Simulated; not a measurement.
Frontier orbitals of `C[N]([GeH3])C(C)(C)C`.

The species carries charge 0 and has multiplicity 1. Correlated methods include outer-core shells of Ge, which these sets cover unevenly. Scalar relativity is left out up to krypton. All single points use the PBE0-D4/def2-TZVP geometry. Basis def2-TZVPP.

Orbital energies of one run (eV). Highest occupied ones, from the top: -8.75, -11.44, -12.07, -12.22, -12.27, -12.44, -13.13, -13.33, -13.51, -13.96, -14.44, -15.10, -15.66, -15.80. Empty: 2.87, 3.32, 3.76, 3.93, 4.07, 4.18.

Problem. Which functional gave them?
A. HSE06 (plane-wave form)
B. BHLYP
C. LC-ωPBE
D. CAM-B3LYP

Solution. C. HOMO energies: LC-ωPBE -8.75, CAM-B3LYP -7.44, BHLYP -7.34, HSE06 -5.68 eV.

LC-ωPBE has ω = 0.4 bohr⁻¹.

Wall time of a run on this molecule: PBE0-D4/def2-TZVP relaxation, 63 s. It ran on one NVIDIA H100 GPU, with 5 threads of AMD EPYC 7R13. Shared host and GPU; development build.
